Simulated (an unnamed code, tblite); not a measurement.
Forces on `c1coc(-c2ccc(-c3ccc(-c4ccc(-c5ccc(-c6ccc(-c7ccc(-c8ccco8)o7)o6)o5)o4)o3)o2)c1` at its PBE-D4/def2-SVP geometry. Total charge 0; singlet.

The xTB rows come from tblite. Single mean-field runs in def2-SVP are fitted with def2-universal-jkfit.

GFN2-xTB (tblite), largest force 0.91 eV/Å:

```xyz
58
positions Å, forces eV/Å
C    -8.559   -4.232    5.405   -0.051    0.166    0.165
C    -9.267   -3.739    6.477    0.283    0.279   -0.070
O    -8.763   -2.533    6.869    0.126   -0.657   -0.613
C    -7.715   -2.244    6.036   -0.526   -0.396    0.226
C    -7.024   -1.007    6.264    0.562    0.405   -0.260
C    -7.191    0.015    7.189    0.092    0.006   -0.090
C    -6.188    0.981    6.903   -0.033   -0.091   -0.033
C    -5.465    0.492    5.819   -0.423   -0.268    0.224
C    -4.347    1.014    5.089    0.421    0.130   -0.326
C    -3.608    2.186    5.220    0.028   -0.060   -0.069
C    -2.615    2.153    4.205   -0.097   -0.082    0.032
C    -2.804    0.963    3.511   -0.564   -0.116    0.481
C    -2.131    0.367    2.398    0.517    0.072   -0.457
C    -2.317   -0.823    1.702    0.094    0.090   -0.034
C    -1.323   -0.853    0.687   -0.027    0.083    0.095
C    -0.587    0.319    0.821   -0.452    0.114    0.531
C     0.529    0.864    0.111    0.447   -0.107   -0.529
C     1.255    2.041    0.259    0.026   -0.088   -0.088
C     2.255    2.025   -0.750   -0.092   -0.084    0.027
C     2.082    0.840   -1.456   -0.522   -0.095    0.450
C     2.774    0.269   -2.570    0.528    0.098   -0.455
C     2.620   -0.911   -3.290    0.101    0.088   -0.033
C     3.629   -0.905   -4.292   -0.035    0.089    0.098
C     4.341    0.277   -4.127   -0.459    0.093    0.528
C     5.457    0.858   -4.810    0.452   -0.094   -0.519
C     6.157    2.045   -4.629    0.033   -0.083   -0.097
C     7.172    2.067   -5.625   -0.086   -0.082    0.027
C     7.032    0.894   -6.354   -0.523   -0.120    0.429
C     7.749    0.350   -7.472    0.532    0.127   -0.444
C     7.618   -0.818   -8.207    0.128    0.129   -0.017
C     8.646   -0.778   -9.201    0.032    0.213    0.110
C     9.325    0.404   -9.006   -0.277   -0.004    0.286
O     8.790    1.095   -7.960   -0.107   -0.775   -0.470
O     5.989    0.156   -5.860    0.242    0.684    0.267
O     3.822    0.992   -3.079   -0.251   -0.683   -0.256
O     1.031    0.132   -0.933    0.264    0.694    0.253
O    -1.079    1.062    1.863   -0.263   -0.681   -0.243
O    -3.856    0.270    4.048    0.260    0.742    0.290
O    -5.977   -0.719    5.432   -0.243    0.503    0.614
C    -7.548   -3.264    5.112   -0.117    0.013    0.135
H    -8.741   -5.179    4.885    0.164    0.715    0.365
H   -10.119   -4.109    7.054    0.596    0.178   -0.462
H    -7.952    0.049    7.975    0.573   -0.002   -0.574
H    -6.007    1.927    7.425   -0.156   -0.721   -0.379
H    -3.772    2.971    5.965    0.142   -0.583   -0.573
H    -1.846    2.902    3.992   -0.580   -0.547    0.172
H    -3.087   -1.571    1.916    0.582    0.539   -0.183
H    -1.152   -1.632   -0.063   -0.148    0.564    0.566
H     1.071    2.812    1.014    0.159   -0.558   -0.572
H     3.019    2.782   -0.952   -0.580   -0.546    0.173
H     1.862   -1.678   -3.104    0.575    0.557   -0.160
H     3.825   -1.667   -5.053   -0.168    0.553    0.577
H     5.948    2.798   -3.863    0.179   -0.543   -0.581
H     7.925    2.842   -5.802   -0.570   -0.555    0.158
H     6.871   -1.600   -8.041    0.575    0.571   -0.149
H     8.858   -1.530   -9.968   -0.190    0.547    0.592
H    10.176    0.878   -9.504   -0.597   -0.415    0.290
H    -6.786   -3.297    4.326   -0.580   -0.007    0.575
```

PBE-D4/def2-SVP (unnamed code), largest force 0.01 eV/Å:

```
C -0.006 0.004 -0.001
C 0.005 -0.005 -0.002
O 0.000 0.003 0.003
C -0.003 0.005 0.000
C 0.003 0.006 0.003
C 0.001 0.003 -0.001
C -0.003 -0.004 0.002
C 0.001 -0.003 -0.003
C -0.003 -0.004 -0.002
C 0.005 0.000 -0.001
C -0.002 0.003 0.000
C -0.001 0.000 0.006
C -0.001 -0.005 0.004
C -0.002 0.004 -0.001
C 0.004 -0.002 0.001
C -0.001 0.003 -0.001
C 0.000 0.004 -0.001
C -0.002 -0.004 0.003
C 0.000 -0.002 -0.003
C 0.003 0.002 0.000
C 0.000 0.001 -0.001
C 0.001 0.001 0.003
C 0.001 0.002 -0.001
C -0.001 0.001 0.004
C 0.000 0.004 0.005
C -0.003 -0.003 -0.001
C 0.003 -0.002 -0.002
C -0.001 0.002 -0.002
C -0.002 0.004 -0.004
C 0.004 -0.004 0.009
C -0.007 0.006 -0.006
C 0.006 -0.009 0.000
O -0.002 0.000 -0.001
O 0.000 -0.001 0.000
O 0.000 -0.003 -0.003
O 0.001 0.000 0.001
O 0.001 0.002 -0.001
O -0.002 0.000 0.001
O 0.002 0.001 -0.003
C 0.006 0.000 0.004
H -0.002 -0.008 -0.006
H -0.006 0.000 0.006
H 0.000 -0.001 0.000
H 0.000 0.000 0.000
H 0.001 -0.001 -0.001
H -0.001 -0.001 -0.001
H -0.001 -0.002 -0.001
H 0.001 -0.002 -0.001
H 0.002 0.000 -0.001
H -0.001 0.001 0.002
H 0.001 0.001 0.000
H -0.001 0.002 0.002
H 0.002 0.001 -0.001
H 0.000 0.000 0.000
H 0.000 -0.001 0.001
H -0.002 -0.001 0.000
H 0.000 0.000 0.002
H 0.007 -0.001 -0.006
```

PBE0-D4/def2-SVP (unnamed code), largest force 0.91 eV/Å:

```
C -0.201 0.237 0.366
C 0.394 0.270 -0.186
O 0.337 -0.462 -0.679
C -0.400 -0.547 -0.013
C 0.406 0.557 0.010
C 0.104 -0.340 -0.359
C 0.221 -0.237 -0.395
C -0.536 -0.356 0.272
C 0.533 0.144 -0.428
C -0.227 -0.443 -0.097
C -0.114 -0.446 -0.222
C -0.398 0.187 0.541
C 0.388 -0.199 -0.528
C 0.104 0.458 0.228
C 0.250 0.447 0.089
C -0.530 -0.159 0.406
C 0.529 0.176 -0.402
C -0.244 -0.455 -0.090
C -0.102 -0.455 -0.238
C -0.390 0.188 0.529
C 0.401 -0.173 -0.530
C 0.097 0.452 0.241
C 0.234 0.452 0.098
C -0.529 -0.175 0.401
C 0.528 0.192 -0.383
C -0.232 -0.456 -0.109
C -0.087 -0.446 -0.241
C -0.402 0.162 0.517
C 0.408 -0.144 -0.525
C 0.101 0.439 0.242
C 0.176 0.427 0.122
C -0.385 -0.121 0.309
O -0.320 -0.791 -0.269
O 0.278 0.786 0.306
O -0.291 -0.793 -0.299
O 0.303 0.793 0.289
O -0.307 -0.789 -0.279
O 0.303 0.805 0.293
O -0.287 0.525 0.675
C -0.103 0.343 0.368
H 0.037 0.232 0.133
H 0.218 0.086 -0.154
H 0.188 -0.019 -0.202
H -0.041 -0.238 -0.136
H 0.037 -0.203 -0.188
H -0.191 -0.196 0.045
H 0.190 0.193 -0.047
H -0.036 0.200 0.185
H 0.041 -0.200 -0.188
H -0.191 -0.196 0.046
H 0.189 0.200 -0.040
H -0.043 0.200 0.191
H 0.047 -0.194 -0.191
H -0.186 -0.200 0.037
H 0.184 0.201 -0.033
H -0.049 0.197 0.192
H -0.224 -0.135 0.124
H -0.180 0.017 0.194
```

Wall-clock times with 58 atoms in the input: PBE0-D4/def2-SVP single point in the unnamed code, 11 s on one NVIDIA H100 GPU, with 2 threads; PBE-D4/def2-SVP single point in the unnamed code, 12 s on one NVIDIA H100 GPU, with 2 threads. They ran on 2 threads of AMD EPYC 7R13, plus one NVIDIA H100 GPU. Each time covers all that its run computed. The hosts and some GPUs were shared with other jobs. The unnamed code was a development build.
